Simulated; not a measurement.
Input (wB97X/def2-TZVPD):

Input:
```yaml
crystal:
  periodic: [false, false, false]
  atoms:
    - {symbol: Mg, position_ang: [-0.20932337, 0.84865598, -0.01045506]}
    - {symbol: Cl, position_ang: [1.50564249, 0.03693933, -1.35054353]}
    - {symbol: Cl, position_ang: [-1.35788482, -0.63599061, 1.35792357]}
basis:
  gaussian:
    orbitals: def2-TZVPD
hamiltonian:
  xc: {name: wB97X}
```

End of the output:

```
WARN dft: RAYON_NUM_THREADS=1 ignored (pool sized by the plan → 1); use --threads N
Functional definition: wB97X
integrals: 0.08 GiB planned
886 factors; their error is unknown
integrals: 0.11 GiB planned
231 factors; integrals over basis functions are off by at most 3.9e-5 eV
mean field: 0.57 GiB planned
mean field evaluation 1: about -30491.8975 eV, gradient 2.4e1 eV
mean field evaluation 2: about -30492.9951 eV, gradient 1.9e1 eV
mean field evaluation 4: about -30493.6712 eV, gradient 4.2e-1 eV
mean field evaluation 8: about -30493.7298 eV, gradient 6.4e-2 eV
mean field evaluation 16: about -30493.7298 eV, gradient 2.7e-5 eV
mean field -30493.72981666 eV, -1120.6239013700 hartree, gradient 2.7e-5 eV, S^2 0.000000; 0 other end points of the search recorded, 0 dependent functions left out
reference -30493.72976449 eV, -1120.6238994525 hartree; 23, 23 occupied and 104, 104 virtual orbitals, 886 factors
Total energy: -30493.72976449 eV, -1120.6238994525 hartree
```
